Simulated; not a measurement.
The numbers below are computed, except where a source is named.
Species: Zr18+. Configuration: [Ar] 3d3 4d1 (not the ground configuration).

Code: a radial shooting solver on a logarithmic mesh with Libxc functionals. Model: scalar-relativistic Kohn-Sham, PBE, spin-polarised, spherical densities, point nucleus; open shells are filled with parallel spins first (spin-orbit coupling, left out, can overturn this in heavy ions).

Energy parts (hartree):
part                       energy
total                 -3415.98598
kinetic                3518.25535
electron-nucleus      -7713.49753
Hartree                 871.92185
exchange-correlation    -92.66566

Orbitals (lengths in bohr, moments of r in powers of bohr; r(max) is where P^2 peaks):
| orbital | occ. | eigenvalue (hartree) | r(max) | <r> |
|---|---|---|---|---|
| 1s up | 1 | -678.9286 | 0.02414 | 0.03707 |
| 1s down | 1 | -678.9276 | 0.02414 | 0.03707 |
| 2s up | 1 | -114.5752 | 0.1368 | 0.1620 |
| 2s down | 1 | -114.3121 | 0.1367 | 0.1617 |
| 2p up | 3 | -104.8175 | 0.1094 | 0.1411 |
| 2p down | 3 | -104.6214 | 0.1093 | 0.1409 |
| 3s up | 1 | -35.24858 | 0.3907 | 0.4246 |
| 3s down | 1 | -34.92549 | 0.3914 | 0.4256 |
| 3p up | 3 | -32.07248 | 0.3804 | 0.4185 |
| 3p down | 3 | -31.73932 | 0.3812 | 0.4199 |
| 3d up | 3 | -27.28710 | 0.3150 | 0.3833 |
| 3d down | 0 | -26.89157 | 0.3166 | 0.3852 |
| 4s up | 0 | -16.19278 | 0.8526 | 0.8715 |
| 4s down | 0 | -15.96891 | 0.8538 | 0.8716 |
| 4p up | 0 | -15.00427 | 0.8697 | 0.8896 |
| 4p down | 0 | -14.77695 | 0.8710 | 0.8897 |
| 4d up | 1 | -13.24764 | 0.8712 | 0.8984 |
| 4d down | 0 | -13.01247 | 0.8733 | 0.8985 |

The highest occupied level is 4d up at -360.49 eV. The configuration is held as typed, so some empty levels lie below it. Summed over all electrons, <r^2> = 3.277 bohr^2, which gives a Langevin (diamagnetic) susceptibility term of -2.6 x 10^-6 cm^3/mol. Spin moment in Bohr magnetons: 4. The density falls to 0.001 e/bohr^3 at r = 1.79 bohr.

Time and hardware: the run behind this took 0.13 s on one thread of Arm Neoverse V2. The host was shared with other jobs.
